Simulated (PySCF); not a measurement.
Computed XPS line lists of a few unrelated compounds.

Method: PySCF, delta-SCF UKS SCAN, pcX-2 on the ionised atom, pcseg-1 elsewhere, spin-free X2C. Geometries: PBE0-D3(BJ)/def2-SVP; isolated species, one conformer each.

Line lists (1s up to Mg, 2p3/2 beyond, nothing for Br; areas count atoms within a level, one atom standing for each set equivalent by bonding):
1. C 1s: 290.18 (area 1), 290.84 (area 1), 290.87 (area 1), 290.96 (area 1), 291.57 (area 1) eV; Cl 2p3/2: 206.09 eV
2. C 1s: 290.28 (area 1), 291.13 (area 1), 292.55 (area 1) eV; F 1s: 692.97 eV; Si 2p3/2: 106.71 eV
3. C 1s: 291.19 (area 1), 291.51 (area 1), 291.62 (area 1) eV; N 1s: 405.48 (area 1), 407.34 (area 1) eV

Structures:
A. `C/C([SiH3])=C/F`
B. `BrC1=CNN=C1`
C. `ClC1=CCCC1`

Q: Match each list to its structure.

A: 
- 1 = C: no other candidate has this set of levels. C 1s: 290.18 alkene CH carbon, 290.84 ring CH2 carbon, 290.87 allylic carbon, 290.96 allylic carbon, 291.57 vinylic C–Cl carbon; Cl 2p3/2: 206.09 vinyl chlorine.
- 2 = A: no other candidate has this set of levels. C 1s: 290.28 fully substituted alkene carbon, 291.13 allylic carbon, 292.55 vinylic C–F carbon; F 1s: 692.97 vinyl fluorine; Si 2p3/2: 106.71 SiH3 silicon.
- 3 = B: no other candidate has this set of levels. C 1s: 291.19 aromatic CH next to a ring nitrogen, 291.51 aromatic C–Br carbon, 291.62 aromatic CH next to a ring nitrogen; N 1s: 405.48 pyridine-type nitrogen, 407.34 pyrrole-type nitrogen.

For 2p shells one spin-free hole was relaxed; a mean-field spin–orbit operator and the ground-state splitting of the three 2p orbitals were then diagonalised within the shell. The shell's mean is (2 × 2p3/2 + 2p1/2)/3, and the degeneracies 2j + 1 give areas of 2:1.

Timing: 3 timed runs behind this (inputs of 9 to 13 atoms) took 48 to 64 s of wall time each, on one thread (processor not recorded).
